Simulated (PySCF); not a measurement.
Predicted microwave data (PBE0/pcSseg-1 in PySCF (dipole) on a GFN2-xTB geometry, gas phase) for one isomer of C4H15NOSi3:

- Rotational constants: A = 2936, B = 365.2, C = 363.5 MHz
- Dipole components: |μa| = 0.54 D, |μb| = 0.37 D, |μc| = 1.04 D
- Inertial defect: -165.71 u·Å²
- κ: -1.00

**Question.** Which structure is it? (One computed conformer of each.)
A. `[NH2:1][SiH2:2][SiH2:3][O:4][SiH:5]1[CH2:6][CH2:7][CH2:8][CH2:9]1` with H–N1–Si2–Si3 -174° and 49°, N1–Si2–Si3–O4 -177°, Si2–Si3–O4–Si5 180°, Si3–O4–Si5–C6 -51°, O4–Si5–C6–C7 135°, Si5–C6–C7–C8 -39°, C6–C7–C8–C9 52°, C7–C8–C9–Si5 -37°
B. `[OH:1][Si@H:2]([CH:3]1[CH2:4][CH2:5][CH2:6]1)[N:7]([SiH3:8])[SiH3:9]` with H–O1–Si2–C3 171°, O1–Si2–C3–C4 88°, O1–Si2–N7–Si8 -154°, Si2–C3–C4–C5 103°, C3–C4–C5–C6 14°, C4–C5–C6–C3 -14°, Si2–C3–C6–C5 -103°
C. `[CH3:1][CH2:2][O:3][SiH2:4][N:5]([SiH3:6])[SiH:7]1[CH2:8][CH2:9]1` with C1–C2–O3–Si4 59°, C2–O3–Si4–N5 172°, O3–Si4–N5–Si6 -7°, Si4–N5–Si7–C8 119°
D. `[NH2:1][SiH2:2][SiH2:3][O:4][C@H:5]1[CH2:6][CH2:7][CH2:8][SiH2:9]1` with H–N1–Si2–Si3 32° and 174°, N1–Si2–Si3–O4 -9°, Si2–Si3–O4–C5 177°, Si3–O4–C5–C6 81°, O4–C5–C6–C7 158°, C5–C6–C7–C8 -51°, C6–C7–C8–Si9 38°, C7–C8–Si9–C5 -14°
E. `[CH3:1][CH:2]([CH3:3])[C:4](=[O:5])[SiH2:6][N:7]([SiH3:8])[SiH3:9]` with C1–C2–C4–O5 -2°, C2–C4–Si6–N7 -169°, C4–Si6–N7–Si8 168°

**Answer.** A. It is N[SiH2][SiH2]O[SiH]1CCCC1, a near-prolate asymmetric top, point group C1. The candidates at the same level (rigid rotor, commonest isotopes):

| SMILES | A (MHz) | B (MHz) | C (MHz) | μa (D) | μb (D) | μc (D) | Δ (u·Å²) | point group | rotor |
| --- | --- | --- | --- | --- | --- | --- | --- | --- | --- |
| CCO[SiH2]N([SiH3])[SiH]1CC1 | 1893 | 520.8 | 439.5 | 1.73 | 0.61 | 0.30 | -87.42 | C1 | asymmetric top |
| CC(C)C(=O)[SiH2]N([SiH3])[SiH3] | 1943 | 541.8 | 448.4 | 2.23 | 2.17 | 0.30 | -65.84 | C1 | asymmetric top |
| N[SiH2][SiH2]O[C@H]1CCC[SiH2]1 | 2020 | 450.6 | 398.9 | 1.67 | 0.07 | 0.85 | -104.65 | C1 | near-prolate asymmetric top |
| O[Si@H](C1CCC1)N([SiH3])[SiH3] | 1380 | 686.9 | 562.8 | 0.41 | 0.04 | 0.21 | -203.86 | C1 | asymmetric top |
| N[SiH2][SiH2]O[SiH]1CCCC1 | 2936 | 365.2 | 363.5 | 0.54 | 0.37 | 1.04 | -165.71 | C1 | near-prolate asymmetric top |

`O[Si@H](C1CCC1)N([SiH3])[SiH3]` has B 88 % too high; `N[SiH2][SiH2]O[C@H]1CCC[SiH2]1` has A 31 % too low; `CC(C)C(=O)[SiH2]N([SiH3])[SiH3]` has B 48 % too high; `CCO[SiH2]N([SiH3])[SiH]1CC1` has B 43 % too high. No structure here is proved a minimum.

Cost: 5 timed runs behind this (PBE0/pcSseg-1 NMR shielding; inputs of 24 atoms) took 67 s to 2.5 min of wall time each (median 2 min), on one thread of Arm Neoverse N1 or Arm Neoverse V1. The hosts were shared with other jobs, which can slow a run.
